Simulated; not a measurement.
Species: the astatine ion At+. Configuration: [Hg] 6p4. All-electron calculation, non-relativistic Kohn-Sham, PBE, spin-unpolarised, spherical densities, point nucleus; relativity is left out, which matters for an element this heavy. Program: a radial shooting solver on a logarithmic mesh with Libxc functionals.

Unscreened Slater integrals over Kohn-Sham orbitals (hartree).

integral      value
F0(6p,6p)   0.35564
F2(6p,6p)   0.19377
F0(6p,6s)   0.38209
G1(6p,6s)   0.25659
F0(6p,5d)   0.44083
F2(6p,5d)   0.13087
G1(6p,5d)  0.038733
G3(6p,5d)  0.036105
F0(6p,5p)   0.44851
F2(6p,5p)   0.10960
G0(6p,5p)  0.018081
G2(6p,5p)  0.024725
F0(6s,6s)   0.41743
F0(6s,5d)   0.50521
G2(6s,5d)  0.064072
F0(6s,5p)   0.51659
G1(6s,5p)  0.034008
F0(5d,5d)   0.81567
F2(5d,5d)   0.43130
F4(5d,5d)   0.29107
F0(5d,5p)   0.87900
F2(5d,5p)   0.46074
G1(5d,5p)   0.57975
G3(5d,5p)   0.36372
F0(5p,5p)   0.96199
F2(5p,5p)   0.52099

Derived for the open shells (J is the average intra-shell exchange parameter used in DFT+U). 6p: J = F2/5 = 0.03875 hartree.

The run behind this needed 0.12 s of wall time on one thread (processor not recorded).
